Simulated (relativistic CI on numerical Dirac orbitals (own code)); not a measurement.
# One change at a time: Fr I

Base calculation: Dirac-Coulomb-Breit CI, KLI orbitals optimised for each configuration, a model potential for QED, valence Slater integrals scaled by 0.85, P86 correlation energy added to each configuration.

Configurations in the expansion (outside the closed core [Rn]): 7s, 7p, 8p, 7d, 6d, 8s, 9s, 9p, 8d, 10s, 6f, 5g, 10p, 5f, 9d, 11s, 11p. Levels of other configurations are missing.

The lowest level and the first level of each name with at least 55 % of one term (blank where a level has no safe partner in the second run):

```csv
Level,Base (cm⁻¹),Shift (cm⁻¹)
7s 2S_1/2,0.0,0.0
7p 2P°_1/2,11162.4,+1227.0
7p 2P°_3/2,12306.5,+1227.1
6d 2D_5/2,15768.3,+511.4
6d 2D_3/2,16073.5,+510.4
8s 2S_1/2,18424.3,+1224.4
8p 2P°_1/2,22038.3,+1024.2
8p 2P°_3/2,22407.9,+1024.3
7d 2D_5/2,23263.0,+655.5
7d 2D_3/2,23395.9,+656.1
5f 2F°_7/2,24135.0,+1589.3
5f 2F°_5/2,24137.8,+1589.3
9s 2S_1/2,24541.9,+998.2
9p 2P°_1/2,26240.2,+749.1
```

Correlation outside the listed configurations is missing or only estimated: errors of thousands of cm⁻¹ between configurations and terms are usual at this charge. Rates and lifetimes follow the computed energies and can be off by large factors. The fine structure of a lone outer electron comes out too small, for d and f at times inverted, and misplaced configurations move strength between like terms. 4 of the 4 excited levels that our extract of the measured tables holds in this range could be paired (the sources list more); they are missed by 1254 cm⁻¹ on average and 1617 at most, and levels without a partner can miss by more.

(1) One thing was changed in a second run, which moved the levels as shown. Which?
A. configuration mixing switched off
B. self-excluded LDA correlation estimate
C. Breit term removed
D. Slater integrals left unscaled
E. QED terms removed

Answers

(1) B. Self-excluded LDA correlation estimate. A correlation estimate moves all levels of a configuration together before mixing; mixed levels move by a weighted share.

Time and hardware: of two timed runs behind this, the shorter took 2.8 s of wall time and the longer 3.1 s, on one thread of Arm Neoverse V1 (where recorded). Some hosts were shared with other jobs.
